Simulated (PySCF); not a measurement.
**Ac: excitation energy**

Ac [Rn] 6d1 7s2 (2D) → Ac [Rn] 5f1 7s2 (2F), as a difference of total energies. Calculation: PySCF 2.14, in cc-pVDZ-X2C (9s8p6d4f1g, 100 functions); the spin-free X2C one-electron Hamiltonian (Gaussian nucleus). Correlated levels: valence: [Xe] 4f14 5d10 frozen; valence and next inner shell: [Kr] 4d10 4f14 frozen. The calculations carry no spin-orbit coupling.

```
                                method  excitation energy (eV)
                                   UHF                   4.106
                                   LDA                   4.962
                                   PBE                   4.959
                                  PBE0                   4.897
                         MP2 (valence)                   4.369
                     SCS-MP2 (valence)                   4.302
    MP2 (valence and next inner shell)                   4.254
SCS-MP2 (valence and next inner shell)                   4.208
```

Problem. How much does correlation contribute at MP2 (valence and next inner shell)?

Solution. 4.254 − (4.106) = 0.148 eV, measured against UHF.

A first-order spin-orbit estimate (lowest level to lowest level, LS coupling) adds 0.210 eV.

The basis was made for the ground configuration and has no added diffuse functions, so the excitation energy can come out too high.
